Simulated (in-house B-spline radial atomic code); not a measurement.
Values are calculated unless marked as measured or tabulated.
## Extrapolating the RPA correlation energy in partial waves: Ra2+

All-electron RPA on r2SCAN orbitals from an all-electron radial atomic-structure program (B-spline basis), scalar-relativistic (spin-free one-electron X2C), finite nucleus, configuration [Xe] 4f14 5d10 6s2 6p6. Without the two-electron picture change, the correlation of inner shells comes somewhat too large for so heavy an element. Spin-orbit coupling, left out, splits p levels strongly here. With empty states up to angular momentum L the sums are:

```tsv
L	E_c(L) (hartree)
5	-6.611417
6	-7.040254
7	-7.273164
8	-7.405838
9	-7.484437
```

For large l each further wave adds A/(l + 1/2)⁴, because the basis must build the cusp where two electrons meet.

Estimate the limit from L = 8 and L = 9.

Wave 9 adds -0.078599, against a sum of (l + 1/2)⁻⁴ of 1.22774e-04, so A = -640.19. The sum over l > 9 is ζ(4, 10.5) = 3.3168e-04, close to 1/(3 × 10³) = 3.3333e-04. The tail is -0.212340 and the limit -7.69678 hartree.

How good is the estimate?

A run to L = 11 sums to -7.56441 and extrapolates to -7.66957 hartree, 11.18 millihartree from the run before, so it has not settled and is itself too deep. The estimate differs from that by -27.21 millihartree, while the bare sum at L = 9 misses 185.1 millihartree (2.4 %).

Cost: 7 timed runs behind this needed 2 to 3.6 s of wall time each (median 2.8 s), on one thread (processor not recorded).
